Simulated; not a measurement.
Results of a calculation; reference values are marked as such.
Ds1.5+, 108.5 electrons, occupied as [Rn] 5f14 7s(up 0.5, down 0.5) 6d(up 4.5, down 3) (fractional occupations, a model configuration).

Level of theory: scalar-relativistic Kohn-Sham, PBE, spin-polarised, spherical densities, finite nucleus; Fermi nuclear charge, rms radius 6.05 fm (estimated from 0.836 A^(1/3) + 0.57 fm) (a radial shooting solver on a logarithmic mesh with Libxc functionals).

Energy parts (eV):
total: -1215630.70
kinetic: 1583828.60
electron-nucleus: -3215821.64
Hartree: 434286.80
exchange-correlation: -17924.47

Orbitals (lengths in bohr, moments of r in powers of bohr; <r^-3> diverges for s and p1/2; r(90%) holds 90 % of the orbital's charge):
\begin{tabular}{lrrrrr}
orbital & occ. & eigenvalue (eV) & r(90%) & <r^2> & <r^-3> \\ \hline
1s down & 1 & -182934.5 & 0.0193 & 0.0001500 & - \\
1s up & 1 & -182934.5 & 0.0193 & 0.0001500 & - \\
2s up & 1 & -36914.22 & 0.0674 & 0.002185 & - \\
2s down & 1 & -36914.18 & 0.0674 & 0.002185 & - \\
2p up & 3 & -28104.25 & 0.0700 & 0.002232 & 106400 \\
2p down & 3 & -28104.20 & 0.0700 & 0.002232 & 106400 \\
3s up & 1 & -9848.320 & 0.164 & 0.01419 & - \\
3s down & 1 & -9848.301 & 0.164 & 0.01419 & - \\
3p up & 3 & -7491.157 & 0.180 & 0.01680 & 27770 \\
3p down & 3 & -7491.138 & 0.180 & 0.01680 & 27770 \\
3d up & 5 & -6001.972 & 0.171 & 0.01431 & 2505 \\
3d down & 5 & -6001.937 & 0.171 & 0.01431 & 2505 \\
4s up & 1 & -2788.410 & 0.339 & 0.06346 & - \\
4s down & 1 & -2788.369 & 0.339 & 0.06346 & - \\
4p up & 3 & -2025.049 & 0.381 & 0.07953 & 7994 \\
4p down & 3 & -2025.014 & 0.381 & 0.07953 & 7994 \\
4d up & 5 & -1458.076 & 0.402 & 0.08579 & 678.1 \\
4d down & 5 & -1458.032 & 0.402 & 0.08579 & 678.1 \\
4f up & 7 & -923.5664 & 0.396 & 0.07802 & 158.9 \\
4f down & 7 & -923.5249 & 0.396 & 0.07802 & 158.9 \\
5s up & 1 & -715.7254 & 0.661 & 0.2469 & - \\
5s down & 1 & -715.6264 & 0.661 & 0.2469 & - \\
5p up & 3 & -463.3623 & 0.767 & 0.3294 & 2245 \\
5p down & 3 & -463.2772 & 0.767 & 0.3294 & 2244 \\
5d up & 5 & -259.0627 & 0.885 & 0.4265 & 166.7 \\
5d down & 5 & -258.9811 & 0.884 & 0.4264 & 166.7 \\
6s up & 1 & -134.2802 & 1.37 & 1.059 & - \\
6s down & 1 & -133.9074 & 1.37 & 1.055 & - \\
5f up & 7 & -71.8709 & 1.14 & 0.6605 & 27.23 \\
5f down & 7 & -71.7019 & 1.14 & 0.6579 & 27.29 \\
6p up & 3 & -68.8711 & 1.75 & 1.681 & 421.3 \\
6p down & 3 & -68.1628 & 1.75 & 1.673 & 425.0 \\
7s up & 0.5 & -21.2715 & 3.46 & 6.463 & - \\
6d up & 4.5 & -20.7558 & 2.68 & 3.674 & 17.14 \\
7s down & 0.5 & -20.5674 & 3.50 & 6.600 & - \\
6d down & 3 & -19.8626 & 2.71 & 3.725 & 17.10 \\
\end{tabular}

The highest occupied level is 6d down at -19.863 eV. Spin moment in Bohr magnetons: 1.5. The density falls to 0.001 e/bohr^3 at r = 3.99 bohr. Summed over all electrons, <r^2> = 65.22 bohr^2, which gives a Langevin (diamagnetic) susceptibility term of -51.7 x 10^-6 cm^3/mol. The spin density at the nucleus is -31.11 e/bohr^3 (1s -0.26, 2s -4.10, 3s 1.52, 4s 2.60, 5s 0.14, 6s -55.89, 7s 24.88).

Timing: the calculation behind this needed 0.86 s of wall time on one thread (processor not recorded).
